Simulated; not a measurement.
Coulomb parameter of the 6d shell of the seaborgium ion Sg2+ in the model configuration [Rn] 5f14 6d1.5 7s1 7p1.5, as a second difference U = [E(n + 1) + E(n - 1) - 2 E(n)] / (1)^2 with all orbitals relaxed. "Bare": the charge of the atom changes with n. "Screened": the 7p shell takes up the change at fixed total charge, which measures U(6d,6d) + U(7p,7p) - 2 U(6d,7p). Method: scalar-relativistic Kohn-Sham, PBE, spin-unpolarised, spherical densities, point nucleus; computed with a radial shooting solver on a logarithmic mesh with Libxc functionals.

| case | configuration | E - E(n) (eV) |
|---|---|---|
| start | [Rn] 5f14 6d1.5 7s1 7p1.5 | 0.000 |
| bare +1 | [Rn] 5f14 6d2.5 7s1 7p1.5 | -19.305 |
| bare -1 | [Rn] 5f14 6d0.5 7s1 7p1.5 | 29.389 |
| screened +1 | [Rn] 5f14 6d2.5 7s1 7p0.5 | -8.250 |
| screened -1 | [Rn] 5f14 6d0.5 7s1 7p2.5 | 9.605 |

U(bare) = 10.084 eV, U(screened by 7p) = 1.355 eV, against the Slater integral F0(6d,6d) = 12.510 eV with frozen orbitals.

Time and hardware: 5 timed runs behind this took 0.17 to 0.18 s of wall time each (median 0.18 s), on one thread (processor not recorded).
